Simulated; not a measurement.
Reactions of C₅H₅Al (`C#[C][Al]([CH3])[C]#C`).

Isolated molecules relaxed with PBE0-D4/def2-TZVP; ΔE leaves out vibrations. CBS: MP2 limit from def2 TZ/QZ plus the TZ coupled-cluster correction, frozen cores. This one scheme is used for every species, atoms too. Functionals use def2-TZVPP. No spin–orbit coupling; open shells (•) take unrestricted orbitals. Spin–orbit coupling would lower the free atoms: a little for Al, C. Each species was taken in one conformer, which may not be the lowest.

```
                                                                      reaction  PBE-D4 (kcal/mol)  r2SCAN-D4 (kcal/mol)  ωB97X-V (kcal/mol)  B2PLYP (kcal/mol)
          `C#[C][Al]([CH3])[C]#C` + `CC(O)F` → `C#COC(C)F` + `C#[C][AlH][CH3]`               36.8                  39.3                38.5               40.6
                 `C#[C][Al]([CH3])[C]#C` + H–F → `C#[C][Al]([CH3])[F]` + `C#C`              -28.6                 -30.3               -30.8              -31.3
            `C#[C][Al]([CH3])[C]#C` + CH₃NH₂ → `C#[C][Al]([CH3])[NH]C` + `C#C`               -7.4                  -7.4                -7.7               -7.5
                `C#[C][Al]([CH3])[C]#C` + `OCS` → `C#CSCO` + `C#[C][AlH][CH3]`               16.1                  18.5                19.8               20.1
                      `C#[C][Al]([CH3])[C]#C` + H₂ → `C#[C][AlH][CH3]` + `C#C`               11.8                  12.9                10.5               11.2
`C#[C][Al]([CH3])[C]#C` + `C#[C][AlH2]` → `C#CC#[C][AlH2]` + `C#[C][AlH][CH3]`                6.6                   9.0                13.8               11.3
                    `C#[C][Al]([CH3])[C]#C` + H–F → `C#CF` + `C#[C][AlH][CH3]`               44.3                  47.1                45.5               48.2
                                   `C#[C][Al]([CH3])[C]#C` → Al• + 5 C• + 5 H•             1160.7                1135.4              1127.4             1124.8
               `C#[C][Al]([CH3])[C]#C` + `C#C` → `C#[C][Al]([C]#C)[C]#C` + CH₄              -15.1                 -16.4               -15.3              -16.6
```

(1) Give the CCSD(T)/CBS values in the same order. (An estimate is asked.)

Largest T1 diagnostic: 0.018, for Al•.

Results:

(1) The calculation gave: 42.6, -29.6, -7.6, 21.6, 11.9, 14.7, 51.8, 1130.9, -15.8 kcal/mol.

Wall times of runs on species here (2 to 14 atoms): PBE-D4/def2-TZVPP single point (17 runs), 0.1 to 11 s each on 2 to 4 threads; PBE0-D4/def2-TZVPP single point (17 runs), 0.05 to 10 s each on 2 to 4 threads; r2SCAN-D4/def2-TZVPP single point (17 runs), 0.2 to 15 s each on 2 to 4 threads; CCSD(T)/def2-TZVPP single point (17 runs), 0.1 s to 21 min each on 2 to 4 threads, plus one NVIDIA H100 GPU for one of the runs; PBE0-D4/def2-TZVP relaxation (17 runs), 0.15 to 64 s each on 2 to 4 threads; PBE0-D4/def2-TZVP vibrational analysis (15 runs), 0.15 s to 3.9 min each on 2 to 4 threads. They ran on various AMD EPYC, Arm Neoverse and Intel Xeon processors (where recorded). Some hosts and some GPUs were shared, so the times are rough. The program was a development build.
